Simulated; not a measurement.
Reactions of `OB(Cl)Cl`.

Gas-phase electronic energies from the program, PBE0-D4/def2-TZVP geometries. CBS: MP2 limit from def2 TZ/QZ plus the TZ coupled-cluster correction, frozen cores. This one scheme is used for every species, atoms too. Double bonds are as drawn, so ΔE can hold a change between cis and trans. Functionals use def2-TZVPP. B3LYP here is the variant with VWN-RPA as its local correlation; programs differ in this. Open shells (•) are unrestricted, without spin–orbit coupling. Spin–orbit coupling would lower the free atoms: a little for Cl, F. def2 core potentials past Kr. Bonds to Ga, In, Se are less sure, by a few kJ/mol each and by 10 to 20 or more in all where they break to atoms, as the def2 sets lack core-valence functions. Scalar relativity is left out up to krypton. Each species was taken in one conformer, which may not be the lowest. Close contacts that the SMILES don't draw, and that count in the energies: Ga···O 2.24 Å in `O[SiH2][CH2][GaH2]`; Ga···Cl 2.78 Å in `Cl[SiH2][CH2][GaH2]`.

| reaction | PBE0-D4 (kcal/mol) | B3LYP-D4 (kcal/mol) | MP2/CBS(def2) (kcal/mol) | CCSD/CBS(def2) (kcal/mol) | CCSD(T)/CBS(def2) (kcal/mol) |
| --- | --- | --- | --- | --- | --- |
| `OB(Cl)Cl` + H₂S → `OB(S)Cl` + HCl | 2.9 | 3.4 | 3.1 | 3.4 | 3.1 |
| `OB(Cl)Cl` + `N#CCC(F)(F)F` → `N#CB(Cl)Cl` + `OCC(F)(F)F` | 38.4 | 37.4 | 39.5 | 38.8 | 38.3 |
| `OB(Cl)Cl` + `[OH][InH][OH]` → `[OH][InH][B](Cl)Cl` + hydrogen peroxide | 118.0 | 119.1 | 128.3 | 124.0 | 122.7 |
| `OB(Cl)Cl` + CH₃OH → `COB(Cl)Cl` + H₂O | -1.2 | -1.6 | -2.8 | -2.0 | -2.3 |
| `OB(Cl)Cl` + `N[SiH3]` → `N[SiH2]B(O)Cl` + HCl | 22.4 | 22.9 | 24.8 | 22.9 | 22.7 |
| `OB(Cl)Cl` + Cl• → `[O]B(Cl)Cl`• + HCl | 11.7 | 11.7 | 21.2 | 16.1 | 15.8 |
| `OB(Cl)Cl` + trifluoromethane → `FC(F)(F)B(Cl)Cl` + H₂O | 37.5 | 37.7 | 37.7 | 37.8 | 37.0 |
| `OB(Cl)Cl` + `CO/C=C\[SeH]` → `ClB(Cl)[SeH]` + `CO/C=C/O` | 25.3 | 27.1 | 27.3 | 27.1 | 26.6 |
| `OB(Cl)Cl` + `O[SiH2][CH2][GaH2]` → `OB(O)Cl` + `Cl[SiH2][CH2][GaH2]` | -11.6 | -11.1 | -10.4 | -11.0 | -10.7 |
| `OB(Cl)Cl` + F• → `[O]B(Cl)Cl`• + H–F | -19.5 | -21.6 | -17.4 | -18.2 | -19.0 |

Largest T1 diagnostic: 0.019, for `[O]B(Cl)Cl`•.

Wall-clock times of runs on species here (2 to 11 atoms): PBE0-D4/def2-TZVPP single point (25 runs), 0.15 to 10 s each on 2 to 4 threads; B3LYP-D4/def2-TZVPP single point (25 runs), 0.25 to 11 s each on 2 to 4 threads; CCSD(T)/def2-TZVPP single point (25 runs), 0.25 s to 4.4 min each on 2 to 4 threads, plus one NVIDIA H100 GPU for 4 of the runs; PBE0-D4/def2-TZVP vibrational analysis (21 runs), 0.8 s to 4 min each on 2 to 4 threads, plus one NVIDIA H100 GPU for 2 of the runs. They ran on various AMD EPYC, Arm Neoverse and Intel Xeon processors (where recorded). Some hosts and some GPUs were shared, and the program was a development build.
